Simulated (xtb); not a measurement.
Someone meant to run GFN2-xTB with ALPB(water) run with xtb on ClO (SMILES [O]Cl), doublet, geometry from GFN2-xTB.

Input for xtb:
```
$ xtb mol.xyz --gfn 2 --chrg 0 --uhf 1 --alpb water --json

# file mol.xyz
3

Cl   -0.00000000   -0.00000000   -0.49281646
O     0.00000000    0.00000000    1.04723499
```

It wrote (shortened):

```
########################################################################
[ERROR] Program stopped due to fatal error
-2- reading geometry input 'mol.xyz' failed
-1- Error: Atom number missmatch in xyz file
 --> mol.xyz:1:1
  |
1 | 3
  | ^ found 2 atoms in input
  |
########################################################################
```

Diagnose this run.

The first line of the XYZ file counts one atom too many. The program stops before any SCF cycle: `-1- Error: Atom number missmatch in xyz file`. Mend: give the true count.
```diff
 # file mol.xyz
-3
+2
```
The mended run converges to -8.47594 Eh.
